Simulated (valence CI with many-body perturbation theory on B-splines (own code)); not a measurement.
## Mc¹⁰⁸⁺: electric-dipole lines

Method: relativistic CI+MBPT: five valence electrons over a frozen Dirac-Fock core [He], a basis of 9 s, 9 p, 8 d, 6 f, 3 g, 1 h functions for each j, with the one-electron correlation potential Σ1 (screened to all orders), the two-electron term Σ2, the three-electron term Σ3, Breit, model QED; selected single and double excitations, second order for the rest (own B-spline code, finite nucleus).

The last digits are not significant, and no measured levels were compared; by estimate large intervals hold to a few tenths of a per cent, small ones and those within an open d or f shell to about a per cent. Among the levels kept, up to 1800 cm⁻¹ of a level comes from second order outside the variational space, and about a tenth of that is noise between levels of different J, which matters for small intervals. The start configuration was taken from a lighter ion of the sequence.

Lines 151 to 200 of 232 in falling wavelength, among levels below 2657.5 Ry, chosen from the strongest by gf and those to the six lowest levels. Wavelengths and rates use the calculated energies. Electric multipoles are in the length gauge, E1 and E2 with the static RPA response of the core. Weak lines are less certain than strong ones. Lines between different terms over intervals too small for the method are left out, as are lines whose strength nearly cancels. The highest levels of a list are the least certain.

Levels are named by their leading jj configuration (3d3/2^4 stands for four electrons in 3d with j = 3/2), which in mixed levels can hold well under half, so a name can repeat and another be missing. Letters in brackets count levels of one name in rising energy.

```
λ vac (nm)                               Upper                       Lower   A (s⁻¹)  S (a.u.)
   0.09000          (2s 2p1/2^2 2p3/2^2) J=1/2  (2s^2 2p1/2^2 2p3/2) J=3/2  1.35e+15  9.74e-04
   0.08997          (2s 2p1/2^2 2p3/2^2) J=3/2  (2s^2 2p1/2^2 2p3/2) J=3/2  2.65e+15  3.81e-03
   0.08996     (2s 2p1/2^2 2p3/2 3s) J=3/2 [b]     (2s^2 2p1/2^2 3s) J=1/2  1.60e+15  2.30e-03
   0.08952        (2s 2p1/2 2p3/2^3) J=3/2 [b]  (2s^2 2p1/2 2p3/2^2) J=5/2  2.13e+15  3.01e-03
   0.08947        (2s 2p1/2 2p3/2^3) J=3/2 [b]  (2s^2 2p1/2 2p3/2^2) J=3/2  1.38e+14  1.94e-04
   0.08943            (2s 2p1/2 2p3/2^3) J=1/2  (2s^2 2p1/2 2p3/2^2) J=3/2  2.25e+15  1.59e-03
   0.08898             (2p1/2^2 2p3/2^3) J=3/2  (2s 2p1/2^2 2p3/2^2) J=5/2  6.82e+14  9.48e-04
   0.08046             (2s^2 2p1/2^2 5s) J=1/2  (2s^2 2p1/2^2 3p1/2) J=1/2  6.75e+13  3.47e-05
   0.07936          (2s^2 2p1/2^2 5p1/2) J=1/2     (2s^2 2p1/2^2 3s) J=1/2  3.79e+14  1.87e-04
   0.07336          (2s^2 2p1/2^2 4p1/2) J=1/2  (2s 2p1/2^2 2p3/2^2) J=1/2  8.36e+10  3.26e-08
   0.07083             (2s^2 2p1/2^2 4s) J=1/2  (2s^2 2p1/2 2p3/2^2) J=1/2  1.13e+10  3.95e-09
   0.07031             (2s^2 2p1/2^2 4s) J=1/2  (2s^2 2p1/2 2p3/2^2) J=3/2  3.00e+10  1.03e-08
   0.06711          (2s^2 2p1/2^2 4p3/2) J=3/2  (2s 2p1/2^2 2p3/2^2) J=1/2  3.41e+11  2.03e-07
   0.06635          (2s^2 2p1/2^2 4p3/2) J=3/2  (2s 2p1/2^2 2p3/2^2) J=5/2  8.91e+11  5.14e-07
   0.06572          (2s^2 2p1/2^2 4f5/2) J=5/2  (2s 2p1/2^2 2p3/2^2) J=3/2  2.19e+11  1.84e-07
   0.06497          (2s^2 2p1/2^2 4f5/2) J=5/2  (2s 2p1/2^2 2p3/2^2) J=5/2  1.26e+10  1.03e-08
   0.06462      (2s^2 2p1/2 2p3/2 3p1/2) J=1/2  (2s 2p1/2^2 2p3/2^2) J=3/2  1.22e+12  3.25e-07
   0.06461      (2s^2 2p1/2 2p3/2 3p1/2) J=1/2  (2s 2p1/2^2 2p3/2^2) J=1/2  1.77e+11  4.71e-08
   0.06460  (2s^2 2p1/2 2p3/2 3p1/2) J=3/2 [a]  (2s 2p1/2^2 2p3/2^2) J=1/2  3.62e+11  1.93e-07
   0.06457          (2s^2 2p1/2^2 4d3/2) J=3/2  (2s^2 2p1/2 2p3/2^2) J=1/2  3.82e+09  2.03e-09
   0.06450          (2s^2 2p1/2^2 4f7/2) J=7/2  (2s 2p1/2^2 2p3/2^2) J=5/2  2.51e+11  2.66e-07
   0.06417  (2s^2 2p1/2 2p3/2 3p1/2) J=3/2 [b]  (2s 2p1/2^2 2p3/2^2) J=3/2  2.70e+13  1.41e-05
   0.06416          (2s^2 2p1/2^2 4d3/2) J=3/2  (2s^2 2p1/2 2p3/2^2) J=5/2  5.16e+10  2.69e-08
   0.06415  (2s^2 2p1/2 2p3/2 3p1/2) J=3/2 [b]  (2s 2p1/2^2 2p3/2^2) J=1/2  1.29e+13  6.72e-06
   0.06414          (2s^2 2p1/2^2 4d3/2) J=3/2  (2s^2 2p1/2 2p3/2^2) J=3/2  1.02e+09  5.31e-10
   0.06389  (2s^2 2p1/2 2p3/2 3p1/2) J=3/2 [a]  (2s 2p1/2^2 2p3/2^2) J=5/2  5.36e+11  2.76e-07
   0.06389      (2s^2 2p1/2 2p3/2 3p1/2) J=5/2  (2s 2p1/2^2 2p3/2^2) J=5/2  1.20e+12  9.29e-07
   0.06346         (2s 2p1/2^2 2p3/2 3s) J=5/2  (2s 2p1/2^2 2p3/2^2) J=3/2  8.25e+13  6.25e-05
   0.06345  (2s^2 2p1/2 2p3/2 3p1/2) J=3/2 [b]  (2s 2p1/2^2 2p3/2^2) J=5/2  1.82e+13  9.17e-06
   0.06324     (2s 2p1/2^2 2p3/2 3s) J=3/2 [a]  (2s 2p1/2^2 2p3/2^2) J=3/2  1.58e+14  7.91e-05
   0.06323     (2s 2p1/2^2 2p3/2 3s) J=3/2 [a]  (2s 2p1/2^2 2p3/2^2) J=1/2  8.27e+14  4.12e-04
   0.06313          (2s^2 2p1/2^2 4d5/2) J=5/2  (2s^2 2p1/2 2p3/2^2) J=5/2  6.74e+11  5.02e-07
   0.06310          (2s^2 2p1/2^2 4d5/2) J=5/2  (2s^2 2p1/2 2p3/2^2) J=3/2  2.02e+11  1.51e-07
   0.06296     (2s^2 2p1/2 2p3/2 3s) J=3/2 [a]  (2s^2 2p1/2 2p3/2^2) J=1/2  2.89e+12  1.42e-06
   0.06290         (2s^2 2p1/2 2p3/2 3s) J=1/2  (2s^2 2p1/2 2p3/2^2) J=1/2  8.50e+14  2.09e-04
   0.06288     (2s^2 2p1/2 2p3/2 3s) J=3/2 [b]  (2s^2 2p1/2 2p3/2^2) J=1/2  8.46e+14  4.15e-04
   0.06284         (2s 2p1/2^2 2p3/2 3s) J=1/2  (2s 2p1/2^2 2p3/2^2) J=3/2  2.12e+15  5.18e-04
   0.06282         (2s 2p1/2^2 2p3/2 3s) J=1/2  (2s 2p1/2^2 2p3/2^2) J=1/2  8.64e+14  2.11e-04
   0.06276         (2s 2p1/2^2 2p3/2 3s) J=5/2  (2s 2p1/2^2 2p3/2^2) J=5/2  1.19e+15  8.75e-04
   0.06274             (2s^2 2p1/2^2 3s) J=1/2  (2s^2 2p1/2^2 2p3/2) J=3/2  2.53e+15  6.16e-04
   0.06274     (2s 2p1/2^2 2p3/2 3s) J=3/2 [b]  (2s 2p1/2^2 2p3/2^2) J=3/2  1.15e+15  5.59e-04
   0.06272     (2s 2p1/2^2 2p3/2 3s) J=3/2 [b]  (2s 2p1/2^2 2p3/2^2) J=1/2  4.87e+11  2.37e-07
   0.06257     (2s^2 2p1/2 2p3/2 3s) J=3/2 [a]  (2s^2 2p1/2 2p3/2^2) J=5/2  1.92e+14  9.28e-05
   0.06255         (2s^2 2p1/2 2p3/2 3s) J=5/2  (2s^2 2p1/2 2p3/2^2) J=5/2  1.19e+15  8.62e-04
   0.06255     (2s 2p1/2^2 2p3/2 3s) J=3/2 [a]  (2s 2p1/2^2 2p3/2^2) J=5/2  1.93e+15  9.31e-04
   0.06255     (2s^2 2p1/2 2p3/2 3s) J=3/2 [a]  (2s^2 2p1/2 2p3/2^2) J=3/2  1.09e+15  5.26e-04
   0.06252         (2s^2 2p1/2 2p3/2 3s) J=5/2  (2s^2 2p1/2 2p3/2^2) J=3/2  8.44e+13  6.11e-05
   0.06249     (2s^2 2p1/2 2p3/2 3s) J=3/2 [b]  (2s^2 2p1/2 2p3/2^2) J=5/2  1.84e+15  8.89e-04
   0.06249         (2s^2 2p1/2 2p3/2 3s) J=1/2  (2s^2 2p1/2 2p3/2^2) J=3/2  2.12e+15  5.10e-04
   0.06247     (2s^2 2p1/2 2p3/2 3s) J=3/2 [b]  (2s^2 2p1/2 2p3/2^2) J=3/2  2.74e+14  1.32e-04
```

Timing: the run behind this took 2.7 min of wall time on one thread of Arm Neoverse V1. The host was shared with other jobs, which can slow a run.
